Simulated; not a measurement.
The structure below was handed to an optimiser as a first guess. HfF2(OH)2, start shape: square pyramidal with the centre at the apex.

```xyz
7

Hf    -0.4339    -0.3278     0.9226
O      1.7780    -0.3278    -0.1089
H      2.5210    -0.3278     0.5146
O     -0.4339     1.8841    -0.1089
H     -0.4339     1.8841    -1.0789
F     -2.5633    -0.3278    -0.0703
F     -0.4339    -2.4571    -0.0703
```
Charge 0, spin multiplicity 1.

Method: B3LYP (VWN5)/def2-TZVP with def2 ECPs, restricted as run.

After 18 energy evaluations the energy has fallen by 204.9 kcal/mol and the intended bonds are there, in a shape that is tetrahedral. The end point (C2v): minimum.

Final geometry:
```xyz
7

Hf    -0.3280    -0.3303     0.0437
O      1.4317    -0.4643     0.8082
H      2.3259    -0.4211     1.1368
O     -0.5837     1.3148    -0.9188
H     -0.6024     2.1567    -1.3665
F     -1.6367    -0.4443     1.4539
F     -0.6066    -1.8116    -1.1573
```

Spin–orbit coupling is left out, which matters for heavy atoms. Bonds are judged by distance (1.2 times the sum of covalent radii, 1.32 for bridging hydrogen, 1.5 where pieces are held stiffly; atoms across a flat four-ring of two O, N, S or halogen bridges, and doubly bridged s-block atoms, are not joined).
